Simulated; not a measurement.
Reaction (ligand exchange at a B–O bond): `N#COBO` + NH₃ → `NBO` + `N#CO`

Program: an electronic-structure code. Geometries: PBE0-D4/def2-TZVP. ΔE: electronic, gas phase. CCSD(T)/CBS adds triple-zeta CCSD(T) − MP2 to the extrapolated MP2 energy (def2 sets, frozen cores). This one scheme is used for every species. Functionals use def2-TZVPP. Each species was taken in one conformer, which may not be the lowest.

`N#COBO`:

```xyz
7

N    -0.684   -2.767   -0.002
C    -0.145   -1.763    0.172
O     0.497   -0.674    0.394
B     0.027    0.558   -0.066
O     0.812    1.593    0.250
H    -0.993    0.615   -0.680
H     0.485    2.438   -0.068
```

NH₃:

```xyz
4

N     0.017    0.186   -0.211
H    -0.206   -0.742   -0.548
H     0.889    0.115    0.300
H    -0.699    0.440    0.458
```

`NBO`:

Z-matrix (Å, degrees):
```
N
B 1 1.397
H 1 1.003 2 122.7
H 1 1.006 2 122.6 3 -180.0
O 2 1.371 1 118.7 3 -180.0
H 2 1.202 1 119.9 3 -0.0
H 5 0.957 2 112.5 1 -180.0
```

`N#CO`:

Cartesian coordinates in Å:
```
N -0.237 1.358 0.844
C -0.193 0.404 0.199
O -0.210 -0.651 -0.544
H 0.640 -1.110 -0.500
```

| level | ΔE (kJ/mol) |
| --- | --- |
| PBE-QIDH | 8.8 |
| revPBE | 5.7 |
| HF/def2-SVP | 11.3 |
| HF/CBS(def2) | 17.7 |

**Question.** What does CCSD(T)/CBS give? (An estimate is asked.)

**Answer.** The program gave: +12.5 kJ/mol. The listed levels differ from it by -3.7, -6.8, -1.2, 5.2 kJ/mol.

Largest T1 diagnostic among the species: 0.015.

At CCSD(T), def2-SVP lies −3.4 kJ/mol from the extrapolated value and def2-TZVPP +0.1 kJ/mol. Leaving LDA and LC-ωPBE aside and taking each functional with its dispersion term where it has one, the values, not all of them listed here, spread over 8.7 kJ/mol, from PBE-D4 to B97M-V. LDA lies −4.0 kJ/mol from PBE without D4.

CCSD(T)/CBS has its own doubt, a few kJ/mol and more with outer-core shells, so smaller differences from it don't rank the levels.

Wall-clock times of runs on species here (4 to 7 atoms): LC-wPBE/def2-TZVPP single point (4 runs), 0.75 to 2.3 s each; CCSD(T)/def2-SVP single point (4 runs), 0.51 to 3.2 s each; PBE0-D4/def2-TZVPP single point (4 runs), 0.46 to 2.6 s each; B97M-V/def2-TZVPP single point (4 runs), 1.2 to 8 s each; PBE0-D4/def2-TZVP relaxation (4 runs), 2.4 to 22 s each; PBE0-D4/def2-TZVP vibrational analysis (4 runs), 7.5 to 87 s each. They ran on 2 threads of AMD EPYC 7R13 or Arm Neoverse V1 (where recorded). Some hosts were shared, so the times are rough. The program was a development build.
